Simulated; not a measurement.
Species: Cm45+. Configuration: [Kr] 4d10 4f5.

Method: Dirac Kohn-Sham, PBE, spin-unpolarised, spherical densities, point nucleus; open shells are shared between the two j in proportion to 2j + 1; computed with a radial shooting solver on a logarithmic mesh with Libxc functionals.

Energy parts (eV):
total: -819142.96
kinetic: 1039601.52
electron-nucleus: -2041715.61
Hartree: 194889.27
exchange-correlation: -11918.14

Orbitals (lengths in bohr, moments of r in powers of bohr; r(90%) holds 90 % of the orbital's charge):
orbital,occ.,eigenvalue (eV),<r^2>,<r^4>,r(90%),<1/r>
1s1/2,2,-130599.2,0.0002309,1.549e-07,0.0238,133.4
2s1/2,2,-26368.77,0.003378,0.00002055,0.0839,34.02
2p1/2,2,-25519.20,0.002307,0.00001162,0.0724,33.86
2p3/2,4,-20772.50,0.003467,0.00002365,0.0867,23.95
3s1/2,2,-8166.985,0.02171,0.0007150,0.203,12.36
3p1/2,2,-7786.487,0.01941,0.0006014,0.195,12.23
3p3/2,4,-6668.220,0.02530,0.0009966,0.221,9.614
3d3/2,4,-6085.854,0.01885,0.0006197,0.197,9.502
3d5/2,6,-5864.368,0.02039,0.0007134,0.204,9.000
4s1/2,2,-3395.939,0.09261,0.01208,0.408,5.559
4p1/2,2,-3223.598,0.09087,0.01186,0.407,5.455
4p3/2,4,-2888.750,0.1116,0.01770,0.450,4.563
4d3/2,4,-2623.434,0.1056,0.01650,0.444,4.424
4d5/2,6,-2558.936,0.1113,0.01827,0.456,4.251
4f5/2,2.14286,-2228.860,0.09276,0.01373,0.427,4.057
4f7/2,2.85714,-2209.504,0.09507,0.01435,0.432,3.993

The highest occupied level is 4f7/2 at -2209.5 eV. Summed over all electrons, <r^2> = 2.781 bohr^2, which gives a Langevin (diamagnetic) susceptibility term of -2.2 x 10^-6 cm^3/mol.

Run time: the run behind this needed 0.1 s (wall time) on one thread (processor not recorded).
